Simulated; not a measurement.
## C2H6Cl2NY: where a starting geometry ends

The starting geometry of this gas-phase singlet was optimised with GFN2-xTB.

```xyz
12

C    -1.7315   -0.5455    1.6432
C    -0.0774   -1.1054    0.0345
Cl   -0.2402    1.7244   -2.2003
Cl    2.2822    1.6034    0.4735
N    -0.7029   -0.2372    0.6927
Y     1.3192    0.1623   -1.2124
H    -1.4300   -0.1405    2.6095
H    -1.9261   -1.6219    1.7324
H    -2.6394   -0.0272    1.3354
H     2.8845    1.5033   -2.6270
H    -0.3202   -2.1815    0.1836
H     3.2891    2.1539   -2.9684
```

Question: Where would you expect an optimisation with PBE0-D4/def2-SVP to take it?

Answer: A new bond forms, giving a structure with H10 bridging Y6 and H12, H12 bridging Y6 and H10, given below by its coordinates. Distances that change by over a tenth: N5–Y6 (2.81 → 2.26 Å). Contacts that close: Y6–H12 (3.31 → 2.44 Å).

The energy falls by 2.03 eV over 30 steps:

```csv
step,E − E(last) (eV)
1,2.034
4,0.482
7,0.252
11,0.163
14,0.092
17,0.029
20,0.023
24,0.005
27,0.001
30,0.000
```

Final geometry (Å):

```
atom    x (Å)    y (Å)    z (Å)
   C  -1.4496  -0.6282   1.3773
   C   0.3180  -0.8568  -0.2938
  Cl  -0.5615   2.5651  -2.3894
  Cl   2.4326   2.4897   0.8012
   N  -0.4531  -0.1513   0.4487
   Y   0.7619   1.3997  -0.6577
   H  -1.2134  -0.2633   2.3886
   H  -1.5027  -1.7296   1.3897
   H  -2.4339  -0.2186   1.1033
   H   2.1239  -0.0013  -1.9713
   H   0.2382  -1.9612  -0.2444
   H   2.4470   0.6438  -2.2556
```

The end wasn't checked by frequencies. Atoms past krypton carry core potentials, without spin–orbit terms. Run with an electronic-structure code, 2.4 min on 2 threads of Arm Neoverse V2, on a shared host.
